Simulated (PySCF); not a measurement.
The calculation used PySCF, delta-SCF UKS SCAN, pcX-2 on the ionised atom, pcseg-1 elsewhere, spin-free X2C. Geometries: PBE0-D3(BJ)/def2-SVP; isolated species, one conformer each. Values against the vacuum level.

Task: Order these sites by rising C 1s binding energy.
A. C5 in `[CH3:1][NH:2][SiH2:3]/[CH:4]=[CH:5]/[SiH3:6]`
B. C1 in `[CH3:1][C@H:2]([OH:3])[C:4]([F:5])([F:6])[F:7]`
C. C2 in `[CH2:1]=[C:2]([F:3])[C:4]([NH2:5])=[O:6]`
D. C1 in `[CH3:1][C:2]#[C:3][C:4]#[C:5][C:6]([Cl:7])([Cl:8])[Cl:9]`
E. C4 in `[CH3:1][NH:2][SiH:3]1[CH2:4][SiH2:5][CH2:6]1`

Result: E (289.28 eV), A (290.07 eV), B (291.28 eV), D (292.07 eV), C (293.40 eV).

The highest is bonded to F, C (double bond) and C, the lowest to 2 H and 2 Si; the range is 4.12 eV.

Task: Order these sites by rising N 1s binding energy.
A. Nitrogen in `[SiH3]/C=C/[SiH2]NC`
B. Nitrogen in `NN` (N2H4)
C. Nitrogen in `C=C(F)C(N)=O`

Result: A (404.29 eV), B (405.94 eV), C (406.30 eV).

From the lowest up, the atoms are bonded to: C, H and Si (404.29); N and 2 H (405.94); C and 2 H (406.30).

Time and hardware: 6 timed runs behind this (inputs of 6 to 17 atoms) needed 1.5 to 91 s of wall time each (median 65 s), on one thread of Arm Neoverse V1 (where recorded). Some hosts were shared with other jobs, which can slow a run.
